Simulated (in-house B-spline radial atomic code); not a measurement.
Whole-atom quantities along the 30-electron series, configuration [Ar] 3d10 4s2. Breit and QED terms are first order and not part of the total energy; the density at the nucleus is averaged over the nuclear charge. Computed with a B-spline radial code for spherical atoms: Dirac-Hartree-Fock, average of the configuration, finite nuclei.

```json
{"ion": "Rn56+", "Z": "86", "E/Z² (Eh)": "-2.8509", "Σ<r²> (bohr²)": "0.74416", "n(0)/Z³ (bohr⁻³)": "5.2846", "Lamb diamagnetic shielding (ppm)": "10261.7", "repulsion over attraction": "0.065751", "Breit energy (eV)": "733.98", "self-energy (eV)": "692.47", "vacuum polarisation (eV)": "-149.17", "Dirac less non-relativistic energy (Eh)": "-1703.73"}
{"ion": "Fr57+", "Z": "87", "E/Z² (Eh)": "-2.8628", "Σ<r²> (bohr²)": "0.72118", "n(0)/Z³ (bohr⁻³)": "5.5335", "Lamb diamagnetic shielding (ppm)": "10446.5", "repulsion over attraction": "0.064847", "Breit energy (eV)": "763.97", "self-energy (eV)": "726.34", "vacuum polarisation (eV)": "-158.91", "Dirac less non-relativistic energy (Eh)": "-1797.87"}
{"ion": "Ra58+", "Z": "88", "E/Z² (Eh)": "-2.8748", "Σ<r²> (bohr²)": "0.69913", "n(0)/Z³ (bohr⁻³)": "5.7859", "Lamb diamagnetic shielding (ppm)": "10634.5", "repulsion over attraction": "0.063957", "Breit energy (eV)": "794.91", "self-energy (eV)": "761.72", "vacuum polarisation (eV)": "-169.25", "Dirac less non-relativistic energy (Eh)": "-1896.3"}
{"ion": "Ac59+", "Z": "89", "E/Z² (Eh)": "-2.8868", "Σ<r²> (bohr²)": "0.67797", "n(0)/Z³ (bohr⁻³)": "6.096", "Lamb diamagnetic shielding (ppm)": "10826.1", "repulsion over attraction": "0.063077", "Breit energy (eV)": "826.84", "self-energy (eV)": "798.68", "vacuum polarisation (eV)": "-180.34", "Dirac less non-relativistic energy (Eh)": "-1999.53"}
{"ion": "Th60+", "Z": "90", "E/Z² (Eh)": "?", "Σ<r²> (bohr²)": "?", "n(0)/Z³ (bohr⁻³)": "?", "Lamb diamagnetic shielding (ppm)": "?", "repulsion over attraction": "?", "Breit energy (eV)": "?", "self-energy (eV)": "?", "vacuum polarisation (eV)": "?", "Dirac less non-relativistic energy (Eh)": "?"}
{"ion": "Pa61+", "Z": "91", "E/Z² (Eh)": "?", "Σ<r²> (bohr²)": "?", "n(0)/Z³ (bohr⁻³)": "?", "Lamb diamagnetic shielding (ppm)": "?", "repulsion over attraction": "?", "Breit energy (eV)": "?", "self-energy (eV)": "?", "vacuum polarisation (eV)": "?", "Dirac less non-relativistic energy (Eh)": "?"}
{"ion": "U62+", "Z": "92", "E/Z² (Eh)": "-2.9236", "Σ<r²> (bohr²)": "0.61938", "n(0)/Z³ (bohr⁻³)": "6.9291", "Lamb diamagnetic shielding (ppm)": "11420.7", "repulsion over attraction": "0.060522", "Breit energy (eV)": "928.62", "self-energy (eV)": "919.73", "vacuum polarisation (eV)": "-217.54", "Dirac less non-relativistic energy (Eh)": "-2337.2"}
{"ion": "Np63+", "Z": "93", "E/Z² (Eh)": "-2.9361", "Σ<r²> (bohr²)": "0.60132", "n(0)/Z³ (bohr⁻³)": "7.365", "Lamb diamagnetic shielding (ppm)": "11627.8", "repulsion over attraction": "0.059686", "Breit energy (eV)": "964.78", "self-energy (eV)": "963.87", "vacuum polarisation (eV)": "-231.94", "Dirac less non-relativistic energy (Eh)": "-2460.98"}
{"ion": "Pu64+", "Z": "94", "E/Z² (Eh)": "?", "Σ<r²> (bohr²)": "?", "n(0)/Z³ (bohr⁻³)": "?", "Lamb diamagnetic shielding (ppm)": "?", "repulsion over attraction": "?", "Breit energy (eV)": "?", "self-energy (eV)": "?", "vacuum polarisation (eV)": "?", "Dirac less non-relativistic energy (Eh)": "?"}
{"ion": "Am65+", "Z": "95", "E/Z² (Eh)": "-2.9615", "Σ<r²> (bohr²)": "0.56724", "n(0)/Z³ (bohr⁻³)": "8.017", "Lamb diamagnetic shielding (ppm)": "12051.8", "repulsion over attraction": "0.058059", "Breit energy (eV)": "1040.28", "self-energy (eV)": "1058.26", "vacuum polarisation (eV)": "-262.7", "Dirac less non-relativistic energy (Eh)": "-2723.6"}
{"ion": "Cm66+", "Z": "96", "E/Z² (Eh)": "-2.9745", "Σ<r²> (bohr²)": "0.55111", "n(0)/Z³ (bohr⁻³)": "8.5212", "Lamb diamagnetic shielding (ppm)": "12272.1", "repulsion over attraction": "0.057253", "Breit energy (eV)": "1079.93", "self-energy (eV)": "1108.75", "vacuum polarisation (eV)": "-280.1", "Dirac less non-relativistic energy (Eh)": "-2864.89"}
```

Question: Fill in the row of Th60+.

Answer: E/Z² (Eh): -2.899; Σ<r²> (bohr²): 0.65766; n(0)/Z³ (bohr⁻³): 6.3283; Lamb diamagnetic shielding (ppm): 11020.4; repulsion over attraction: 0.062215; Breit energy (eV): 859.71; self-energy (eV): 837.26; vacuum polarisation (eV): -191.91; Dirac less non-relativistic energy (Eh): -2106.93.

Question: Fill in the row of Pa61+.

Answer: E/Z² (Eh): -2.9113; Σ<r²> (bohr²): 0.63813; n(0)/Z³ (bohr⁻³): 6.6979; Lamb diamagnetic shielding (ppm): 11219.4; repulsion over attraction: 0.061359; Breit energy (eV): 893.69; self-energy (eV): 877.6; vacuum polarisation (eV): -204.54; Dirac less non-relativistic energy (Eh): -2220.

Question: Fill in the row of Pu64+.

Answer: E/Z² (Eh): -2.9487; Σ<r²> (bohr²): 0.58396; n(0)/Z³ (bohr⁻³): 7.6278; Lamb diamagnetic shielding (ppm): 11837.1; repulsion over attraction: 0.05887; Breit energy (eV): 1001.91; self-energy (eV): 1009.99; vacuum polarisation (eV): -246.67; Dirac less non-relativistic energy (Eh): -2589.03.

Question: With what power of Z does the column «self-energy (eV)» change over this range?

Answer: A fit of the logarithm of its size against log Z from Z = 86 to 96 has slope 4.28. One-loop self-energy scales as Z⁴F(Zα), where F varies slowly.

Cost: 22 timed runs behind this took 0.03 to 1.1 s of wall time each (median 0.26 s), on one thread (processor not recorded).
